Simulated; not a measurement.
Consider the formal exchange of groups at a Zn–Ge bond: `[F][Zn][GeH]1[CH2][SiH2]1` + `CC` → `C[CH2][Zn][F]` + `[CH2]1[SiH2][GeH2]1`.

Isolated molecules relaxed with PBE0-D4/def2-TZVP; ΔE leaves out vibrations. CBS: MP2 limit from def2 TZ/QZ plus the TZ coupled-cluster correction, frozen cores. This one scheme is used for every species. DFT in def2-TZVPP. For Ge outer-core shells are correlated without core-valence functions, which leaves a few kJ/mol of doubt a bond. Scalar relativity is left out up to krypton. One conformer a species, not always the lowest.

```csv
species,r2SCAN-D4 energy (Eh)
`[F][Zn][GeH]1[CH2][SiH2]1`,-4286.82862
`CC`,-79.80085
`C[CH2][Zn][F]`,-1958.46255
`[CH2]1[SiH2][GeH2]1`,-2408.12991
```

Question: Work out ΔE.

Answer: ΔE = (-1958.46255) + (-2408.12991) − (-4286.82862) − (-79.80085) = 0.03701 Eh = +97.2 kJ/mol. CCSD(T)/CBS gives +99.9 kJ/mol.

Largest T1 diagnostic among the species: 0.015.

In def2-TZVPP, CCSD(T) changes the Hartree–Fock value by −13.3 kJ/mol (the triples alone add −1.0 kJ/mol) and MP2 changes it by −13.1 kJ/mol. From BLYP to BHLYP (50 % exact exchange), in def2-TZVPP and without D4, ΔE moves by +6.0 kJ/mol.

Wall-clock times of runs on species here: PBE0-D4/def2-TZVP vibrational analysis (4 runs), 20 s to 2 min each. They ran on 2 to 4 threads of AMD EPYC 7R13 or Arm Neoverse V1 (where recorded), plus one NVIDIA H100 GPU for one of the runs. Some shared hosts and GPUs; development build.
